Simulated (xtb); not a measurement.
xtb input (GFN2-xTB):

```bash
xtb mol.xyz --gfn 2 --ohess tight --chrg -1 --uhf 0
```
mol.xyz:
```
8

C      0.17672669    -1.24022500     0.30757274
C      1.14273145    -0.22449396     0.05568367
N      0.56016519     0.95891554    -0.25035885
N     -0.76778668     0.78040297    -0.19089166
C     -0.96520025    -0.55226716     0.13726089
H      2.18118799    -0.30298302    -0.02808835
H     -1.38469126     1.51184146    -0.36748286
H     -2.04649988    -0.87175462     0.27756392
```

End of the output:

```
optimized geometry written to: xtbopt.xyz

           -------------------------------------------------
          | TOTAL ENERGY              -13.863840271494 Eh   |
          | TOTAL ENTHALPY            -13.805144314192 Eh   |
          | TOTAL FREE ENERGY         -13.836550574533 Eh   |
          | GRADIENT NORM               0.000265452045 Eh/α |
          | HOMO-LUMO GAP               2.589226919266 eV   |
           -------------------------------------------------

------------------------------------------------------------------------
------------------------------------------------------------------------
 total:
 SCF:
 ANC optimizer:
 analytical hessian:
```
